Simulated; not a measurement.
Geometry optimisation, DFT PBEsol, scalar-relativistic, plane waves, PAW.

The input (input.yaml):

```yaml
crystal:
  lattice:
    - [5.784133, 0.0, 0.0]
    - [4.3381, 7.51381, 0.0]
    - [0.0, 0.0, 16.722725]
  atoms:
    - { symbol: Ag, position: [0.1666667, 0.1111111, 0.0597989] }
    - { symbol: Ag, position: [0.6666667, 0.1111111, 0.0597989] }
    - { symbol: Ag, position: [0.1666667, 0.4444444, 0.0597989] }
    - { symbol: Ag, position: [0.6666667, 0.4444444, 0.0597989] }
    - { symbol: Ag, position: [0.1666667, 0.7777778, 0.0597989] }
    - { symbol: Ag, position: [0.6666667, 0.7777778, 0.0597989] }
    - { symbol: Ag, position: [-0.1666667, 0.2222222, 0.2010057] }
    - { symbol: Ag, position: [0.3333333, 0.2222222, 0.2010057] }
    - { symbol: Ag, position: [-0.1666667, 0.5555556, 0.2010057] }
    - { symbol: Ag, position: [0.3333333, 0.5555556, 0.2010057] }
    - { symbol: Ag, position: [-0.1666667, 0.8888889, 0.2010057] }
    - { symbol: Ag, position: [0.3333333, 0.8888889, 0.2010057] }
    - { symbol: Ag, position: [0.0, 0.0, 0.3422125] }
    - { symbol: Ag, position: [0.5, 0.0, 0.3422125] }
    - { symbol: Ag, position: [0.0, 0.3333333, 0.3422125] }
    - { symbol: Ag, position: [0.5, 0.3333333, 0.3422125] }
    - { symbol: Ag, position: [0.0, 0.6666667, 0.3422125] }
    - { symbol: Ag, position: [0.5, 0.6666667, 0.3422125] }
    - { symbol: Mg, position: [0.3125094, 0.2253503, 0.4905137] }
basis:
  ecutwfc: 420.0
kpoints:
  mp_grid: { grid: [3, 2, 1] }
hamiltonian:
  xc: pbesol
scf:
  occupations: { method: fermi_dirac, width: 0.05 }
  lower_state_search: "off"
relax:
  f_tol: 0.08
  max_steps: 25
  adjacent_minimum: "off"
  constraints: [{ sites: [0, 1, 2, 3, 4, 5] }]
output:
  write_density: true
  write_potential: true
  elf: true
  volumetric_format: npy
```

Launched with:

```bash
$ dft run input.yaml --threads 4 --pin off --max-ram 10240MiB --backend cpu --events-out ev --progress --plain --runs-dir out
```

Where does it end, and by what steps?

The forces met the threshold. Limits of this set-up: coarse k mesh, thin slab, slab without dipole correction, a typed lattice constant that wasn't relaxed here. After 4 steps the energy has fallen by 0.341 eV; Mg19 moved furthest, 0.63 Å.

| step | energy less start (eV) | largest force component (eV/Å) | accepted |
| --- | --- | --- | --- |
| 0 | 0.0000 | 0.760 | yes |
| 1 | -0.1747 | 0.696 | yes |
| 2 | -0.2832 | 0.283 | yes |
| 3 | -0.3340 | 0.102 | yes |
| 4 | -0.3408 | 0.016 | yes |

```xyz
19
Lattice="5.7841 0.0000 0.0000 4.3381 7.5138 0.0000 0.0000 0.0000 16.7227" Properties=species:S:1:pos:R:3
Ag 1.446 0.835 1.000
Ag 4.338 0.835 1.000
Ag 2.892 3.339 1.000
Ag 5.784 3.339 1.000
Ag 4.338 5.844 1.000
Ag 7.230 5.844 1.000
Ag 0.001 1.664 3.271
Ag 2.891 1.671 3.255
Ag 1.444 4.189 3.287
Ag 4.337 4.180 3.278
Ag 2.907 6.674 3.294
Ag 5.771 6.686 3.280
Ag -0.004 0.019 5.606
Ag 2.890 -0.046 5.528
Ag 1.418 2.529 5.535
Ag 4.366 2.532 5.528
Ag 2.897 4.998 5.586
Ag 5.774 5.023 5.557
Mg 2.902 1.654 7.588
```

Whether the end is a true minimum wasn't checked by a vibrational analysis.

Run time: 65 s on 4 threads of Intel(R) Xeon(R) 6975P-C (Granite Rapids) (shared host), peak memory 3.2 GiB.
